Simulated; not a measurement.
All-electron atom: Si in [Ne] 3s2 3p1.5 4p0.5 (fractional occupations, a model configuration).

All-electron calculation, scalar-relativistic Kohn-Sham, PBE, spin-polarised, spherical densities, finite nucleus; open shells are filled with parallel spins first; Fermi nuclear charge, rms radius 3.1224 fm. Program: a radial shooting solver on a logarithmic mesh with Libxc functionals.

Energy parts (eV):
total: -7885.044
kinetic: 7904.856
electron-nucleus: -18788.395
Hartree: 3558.708
exchange-correlation: -560.213

Orbitals (lengths in bohr, moments of r in powers of bohr; <r^-3> diverges for s and p1/2; r(90%) holds 90 % of the orbital's charge):
orbital,occ.,eigenvalue (eV),<r^-3>,<r^2>,r(90%),<r>
1s up,1,-1788.856,-,0.01668,0.199,0.1113
1s down,1,-1788.733,-,0.01668,0.199,0.1113
2s up,1,-142.3769,-,0.3856,0.895,0.5679
2s down,1,-142.2385,-,0.3855,0.895,0.5679
2p up,3,-98.4633,48.32,0.3649,0.904,0.5375
2p down,3,-98.2804,48.29,0.3646,0.903,0.5375
3s up,1,-13.8278,-,5.164,3.19,2.113
3s down,1,-12.3728,-,5.181,3.21,2.111
3p up,1.5,-6.7753,2.731,7.926,4.03,2.589
4p up,0.5,-0.8391,0.1233,124.6,15.3,10.53

The highest occupied level is 4p up at -0.839 eV. Summed over all electrons, <r^2> = 87.53 bohr^2, which gives a Langevin (diamagnetic) susceptibility term of -69.3 x 10^-6 cm^3/mol. Spin moment in Bohr magnetons: 2.

Empty levels of this run are not shown, since the potential may be unsettled where no density lies.

The run behind this needed 0.3 s on one thread (processor not recorded).
